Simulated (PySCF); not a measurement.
Isomers of C7H9NO. The calculation used TDDFT wB97X-D/def2-SVPD, vertical, gas phase, core orbitals frozen in the response in PySCF 2.14.0, density-fitted response routines. Geometries: PBE0-D3(BJ)/def2-SVP; one conformer of each isolated species. Triplets are in the Tamm–Dancoff approximation.

A. `C=C=C=CCNC(C)=O`
B. `COCc1ccncc1`
C. `COc1cccc(N)c1`
D. `N#C[C@@H]1CC[C@H]2O[C@H]2C1`

Lowest singlet levels (six at most, fewer where fewer were computed) with oscillator strengths:

1. 7.69 eV (f 0.000); 8.03 eV (f 0.002); 8.04 eV (f 0.004); 8.11 eV (f 0.016); 8.30 eV (f 0.002); 8.60 eV (f 0.016); T1 6.41 eV
2. 4.10 eV (f 0.001); 5.26 eV (f 0.680); 5.71 eV (f 0.000); 5.77 eV (f 0.005); 6.07 eV (f 0.002); 6.70 eV (f 0.007)
3. 4.95 eV (f 0.040); 5.66 eV (f 0.023); 6.02 eV (f 0.009); 6.30 eV (f 0.337); 6.53 eV (f 0.411); 6.60 eV (f 0.348)
4. 5.10 eV (f 0.004); 5.39 eV (f 0.000); 5.59 eV (f 0.029); 6.31 eV (f 0.004); 6.96 eV (f 0.309); 7.18 eV (f 0.376); T1 4.34 eV

Question: Match each spectrum to its molecule.

Answer: 1 = D, 2 = A, 3 = C, 4 = B.
- A: S1 at 4.10 eV, HOMO-1→LUMO (67%), HOMO-3→LUMO (20%), HOMO-2→LUMO (10%); Löwdin shares by element: HOMO carbon 75% or more (atoms not listed hold the other 25%); LUMO carbon 82% or more (atoms not listed hold the other 18%); HOMO -8.68 and LUMO -0.02 eV.
- B: S1 at 5.10 eV, HOMO→LUMO (97%); Löwdin shares by element: HOMO nitrogen 59%, carbon 26% or more; LUMO carbon 50% or more, nitrogen 20% (atoms not listed hold the other 30%); HOMO -9.23 and LUMO 1.01 eV.
- C: S1 at 4.95 eV, HOMO→LUMO (78%), HOMO-1→LUMO+1 (16%); Löwdin shares by element: HOMO carbon 49% or more, nitrogen 22% (atoms not listed hold the other 30%); LUMO carbon 64% or more (atoms not listed hold the other 36%); HOMO -7.60 and LUMO 1.77 eV.
- D: S1 at 7.69 eV, HOMO-3→LUMO+1 (20%), HOMO-2→LUMO+2 (18%), HOMO-3→LUMO (9%); Löwdin shares by element: HOMO oxygen 63%, carbon 19% or more (atoms not listed hold the other 18%); LUMO carbon 32% or more, hydrogen 16% or more (atoms not listed hold the other 52%); HOMO -10.06 and LUMO 2.00 eV.

Time and hardware: 4 timed runs behind this (TDDFT wB97X-D/def2-SVPD; inputs of 18 atoms) took 77 s to 5.9 min of wall time each, on one thread (processor not recorded).
